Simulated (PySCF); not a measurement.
## A series of derivatives of C[SiH]([SiH3])C#N

Parent skeleton `[CH3:1][SiH:2]([SiH3:3])[C:4]#[N:5]`; one hydrogen on atom 2 is replaced by X. Hydrogens on one atom are averaged.

No relativistic terms, in vacuum, averaged over atoms made equivalent by symmetry, fast rotation or ring inversion, one computed conformer. Coordinates at the GFN2-xTB level; shielding tensors at PBE0/pcSseg-1 (GIAO); PySCF.

Referencing at the same level of theory: TMS for ¹³C (186.93 ppm) and ²⁹Si (349.16 ppm) and ¹H (31.72 ppm); ¹⁵N (267.73 ppm) vs NH3.

Question: Give δ (ppm) for X = CH2SiH3, CONMe2, CH2CF3, NMe2, cBu, nPr, N(SiH3)2, OH, OCHO.

Answer: 
```
       X                              SMILES    C1    Si2     Si3     C4     N5  H(C1)  H(Si3)
 CH2SiH3         C[Si@@]([SiH3])(C#N)C[SiH3]  -0.5  -37.6  -114.2  127.9  361.6   0.49    3.54
  CONMe2       CN(C)C(=O)[Si@](C)([SiH3])C#N  -1.2  -44.1  -111.4  127.0  370.9   0.69    3.67
  CH2CF3        C[Si@]([SiH3])(C#N)CC(F)(F)F   1.0  -39.3  -109.9  126.1  366.0   0.72    3.68
    NMe2           CN(C)[Si@@](C)([SiH3])C#N   0.9  -30.5  -115.7  126.9  356.4   0.54    3.53
     cBu           C[Si@]([SiH3])(C#N)C1CCC1  -2.4  -36.9  -121.3  127.0  361.9   0.40    3.60
     nPr             CCC[Si@@](C)([SiH3])C#N  -3.2  -35.7  -114.8  127.1  363.6   0.46    3.49
N(SiH3)2  C[Si@]([SiH3])(C#N)N([SiH3])[SiH3]   3.0  -20.8  -120.0  128.4  361.9   0.82    3.49
      OH                C[Si@](O)([SiH3])C#N   3.8  -18.2  -118.1  127.9  359.5   0.64    3.42
    OCHO             C[Si@]([SiH3])(C#N)OC=O   3.6  -10.8  -112.9  125.5  362.8   0.76    3.91
```

Question: Which position responds most, and to which substituents?

Answer: Si2: from -44.1 ppm with CONMe2 to -10.8 ppm with OCHO.

Experimental scales use liquid or dissolved standards, which lie at an offset from isolated NH3 (liquid NH3: subtract about 20 ppm). Unscaled 15N shifts of sp2 nitrogen come out 20 to 40 ppm too high even then.

Time and hardware: 9 timed runs behind this (PBE0/pcSseg-1 NMR shielding; inputs of 13 to 22 atoms) needed 31 s to 2.1 min of wall time each (median 82 s), on one thread of Arm Neoverse N1. The hosts were shared, so the times are rough.
